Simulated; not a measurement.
Results of a calculation; reference values are marked as such.
Rn3+, 83 electrons, occupied as [Xe] 4f14 5d10 6s1 6p3 5f1 (not the ground configuration). Code: a radial shooting solver on a logarithmic mesh with Libxc functionals. Model: Dirac Kohn-Sham, PBE, spin-unpolarised, spherical densities, point nucleus; open shells fill j = l - 1/2 first.

Radial electron density D(r) = 4 pi r^2 rho(r):

r (bohr)  D(r) (e/bohr)
0.001246          22.01
0.001451          26.91
0.001703          33.05
0.001982          39.88
0.002308          47.76
0.002687          56.66
0.003128          66.51
0.003641          77.12
0.004239          88.15
0.004934          99.13
0.005745          109.4
0.006688          118.2
0.007785          124.8
0.009063          128.4
0.01064           128.7
0.01238           125.9
0.01441           121.1
0.01678           116.2
0.01954           113.6
0.02274           115.7
0.02648           123.7
0.03082           136.5
0.03588           150.8
0.04177           161.2
0.04863           163.1
0.05661           155.1
0.06591           141.8
0.07734           131.5
0.09004           132.8
0.1048            144.2
0.122             155.1
0.1421            152.2
0.1654            131.9
0.1925            106.1
0.2241            92.03
0.2609            96.09
0.3038            106.4
0.3536            105.5
0.4117            87.55
0.4793            62.40
0.5624            42.42
0.6547            33.86
0.7622            30.58
0.8874            26.72
1.033             20.74
1.203             14.41
1.4               9.527
1.63              6.397
1.897             4.400
2.209             2.923
2.572             1.752
2.994            0.9118
3.513            0.3942
4.09             0.1583
4.761           0.05825
5.543           0.01927
6.453          0.005336
7.512          0.001131
8.745         0.0001692

D(r) has 4 maxima, at r = 0.00998, 0.0464, 0.129, 0.326 bohr, and minima at 0.0199, 0.0818, 0.231 bohr, inside which lie 2.04, 10.94, 30.06 electrons.

Run time: the run behind this took 0.2 s (wall time) on one thread (processor not recorded).
